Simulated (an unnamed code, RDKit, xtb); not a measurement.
System: SF3, net charge 1, singlet state. It need not be the lowest isomer of its formula. SMILES: F[S+](F)F

Atoms: F1, S2, F3, F4. Bonds: F1-S2, S2-F3, S2-F4.

Optimised bond lengths (Å) and angles (degrees) at several levels: UFF with RDKit; GFN1-xTB with xtb; PBE/def2-TZVP with the unnamed code; r2SCAN/def2-TZVP with the unnamed code; B3LYP-D3(BJ)/def2-TZVP with the unnamed code; PBE0/def2-TZVP with the unnamed code; MP2/def2-TZVP with the unnamed code.

| coordinate | UFF | GFN1-xTB | PBE/def2-TZVP | r2SCAN/def2-TZVP | B3LYP-D3(BJ)/def2-TZVP | PBE0/def2-TZVP | MP2/def2-TZVP |
|---|---|---|---|---|---|---|---|
| F1-S2 | 1.674 | 1.518 | 1.532 | 1.513 | 1.514 | 1.503 | 1.502 |
| S2-F3 | 1.674 | 1.518 | 1.532 | 1.513 | 1.514 | 1.503 | 1.502 |
| F1-S2-F3 | 109.5 | 102.3 | 99.9 | 99.6 | 99.7 | 99.6 | 99.8 |
